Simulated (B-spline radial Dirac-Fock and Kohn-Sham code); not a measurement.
**Compton profile of Fr³⁶⁺**

System: the Fr³⁶⁺ ion, configuration 1s2 2s2 2p6 3s2 3p6 3d10 4s2 4p6 4d10 4f5.

Method: the impulse approximation on Dirac-Fock densities. Computed with a radial atomic solver. pz is in atomic units of momentum; subshell profiles are per electron, for a selection of subshells; open shells are spread over both j values by their weights.

| pz | J total | J 2p3/2 | J 4p3/2 | J 4f5/2 | J 4f7/2 |
| --- | --- | --- | --- | --- | --- |
| 0 | 2.316 | 0.0162 | 0.0798 | 0.0450 | 0.0454 |
| 0.57 | 2.309 | 0.0162 | 0.0798 | 0.0450 | 0.0454 |
| 0.81 | 2.302 | 0.0162 | 0.0797 | 0.0450 | 0.0454 |
| 1.2 | 2.285 | 0.0162 | 0.0795 | 0.0450 | 0.0454 |
| 1.6 | 2.261 | 0.0162 | 0.0788 | 0.0450 | 0.0454 |
| 2.3 | 2.201 | 0.0162 | 0.0761 | 0.0450 | 0.0454 |
| 3.3 | 2.074 | 0.0162 | 0.0675 | 0.0449 | 0.0453 |
| 4.7 | 1.823 | 0.0162 | 0.0477 | 0.0441 | 0.0445 |
| 6.6 | 1.416 | 0.0161 | 0.0213 | 0.0399 | 0.0401 |
| 9.4 | 0.9200 | 0.0159 | 0.00726 | 0.0272 | 0.0270 |
| 13 | 0.5733 | 0.0151 | 0.00637 | 0.0121 | 0.0119 |
| 19 | 0.3019 | 0.0127 | 0.00199 | 0.00238 | 0.00227 |
| 27 | 0.1427 | 0.00857 | 0.000465 | 0.000276 | 0.000255 |
| 38 | 0.06045 | 0.00411 | 0.000385 | 2.05e-05 | 1.80e-05 |
| 54 | 0.02298 | 0.00123 | 0.000137 | < 1e-6 | < 1e-6 |
| 76 | 0.008739 | 0.000248 | 2.69e-05 | < 1e-6 | < 1e-6 |

J(0) = 2.316. The 4d5/2 subshell gives the largest part, 16 %.

Mean momentum ⟨p⟩ by subshell (a.u.): 1s1/2 100, 2s1/2 35.7, 2p1/2 46.6, 2p3/2 38.7, 3s1/2 18.0, 3p1/2 21.4, 3p3/2 19.0, 3d3/2 22.9, 3d5/2 22.1, 4s1/2 10.1, 4p1/2 11.4, 4p3/2 10.5, 4d3/2 11.8, 4d5/2 11.6, 4f5/2 12.8, 4f7/2 12.7.
